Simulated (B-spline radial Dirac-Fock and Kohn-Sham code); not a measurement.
**Ionisation of each subshell: Fr⁺**

System: francium as Fr⁺ in the configuration [Xe] 4f14 5d10 6s2 6p6, inside a Watson sphere of charge -1 and radius 1.8 Å (a model of the Madelung potential; inside it an electron's potential energy is raised by 8.0 eV); nuclear rms radius 5.6951 fm (A = 223).

Input of the calculation (task.json; shells as n, l, electrons):

```json
{"items": [{
  "Z": 87,
  "q": 1,
  "cfg": [[1, 0, 2], [2, 0, 2], [2, 1, 6], [3, 0, 2], [3, 1, 6], [3, 2, 10], [4, 0, 2], [4, 1, 6], [4, 2, 10], [4, 3, 14], [5, 0, 2], [5, 1, 6], [5, 2, 10], [6, 0, 2], [6, 1, 6]],
  "A": 223,
  "rrms": 5.6951,
  "watson": [-1, 1.8],
  "do": ["binding"]
}]}
```

Run with: `python xray_run.py task.json out`

Level of theory: Dirac-Fock (average of configuration) total-energy differences with a finite nucleus, the Breit interaction including its frequency dependence, and self-energy and vacuum-polarisation corrections; a radial atomic solver. The model has no electron correlation. Energies are counted from the vacuum level.

All terms are in eV, carry their sign (relaxation lowers the binding energy) and add up to the binding energy; ⟨r⟩ is the mean radius of the orbital in the initial state.

```tsv
subshell	−ε (Koopmans)	relaxation	Gaunt	retardation	QED	binding energy	⟨r⟩ (bohr)
1s	101834.3	-100.03	-437.03	41.72	-210.10	101128.9	0.015
2s	18785.9	-59.95	-51.40	3.87	-33.53	18644.9	0.061
2p1/2	18051.0	-65.40	-87.38	8.71	-1.76	17905.2	0.050
2p3/2	15138.0	-60.31	-56.86	13.11	-4.08	15029.9	0.060
3s	4709.8	-33.70	-9.76	0.69	-7.87	4659.2	0.160
3p1/2	4378.1	-35.15	-16.87	1.40	-0.62	4326.9	0.151
3p3/2	3709.5	-32.34	-10.51	2.57	-1.06	3668.2	0.168
3d3/2	3178.5	-35.84	-7.43	0.70	0.59	3136.5	0.145
3d5/2	3040.3	-34.89	-5.11	0.76	0.23	3001.3	0.151
4s	1180.3	-15.08	-2.05	0.14	-2.02	1161.3	0.350
4p1/2	1032.6	-15.16	-3.70	0.29	-0.10	1013.9	0.350
4p3/2	861.3	-13.64	-2.03	0.58	-0.22	845.9	0.383
4d3/2	622.5	-13.78	-1.03	0.07	0.18	607.9	0.384
4d5/2	590.3	-13.31	-0.50	0.09	0.10	576.7	0.395
4f5/2	276.7	-13.77	0.27	-0.10	0.15	263.3	0.393
4f7/2	268.9	-13.53	0.50	-0.10	0.12	255.9	0.399
5s	247.7	-5.46	-0.32	0.01	-0.44	241.5	0.756
5p1/2	191.2	-5.19	-0.62	0.03	0.00	185.4	0.795
5p3/2	154.5	-4.55	-0.27	0.10	-0.02	149.8	0.873
5d3/2	69.57	-3.85	-0.01	-0.01	0.05	65.75	1.015
5d5/2	64.31	-3.66	0.07	-0.01	0.04	60.74	1.047
6s	34.04	-0.97	-0.03	0.00	-0.07	32.97	1.805
6p1/2	17.99	-0.86	-0.06	0.00	0.01	17.08	2.062
6p3/2	12.71	-0.60	-0.01	0.01	0.00	12.11	2.352
```

For the deepest level, K (1s), the Breit terms make up -0.391 % of the binding energy, QED -0.208 % and orbital relaxation -0.099 %.

Spin-orbit splittings: 2p 2875.3 eV, 3p 658.7 eV, 3d 135.2 eV, 4p 168.0 eV, 4d 31.24 eV, 4f 7.36 eV, 5p 35.64 eV, 5d 5.01 eV.
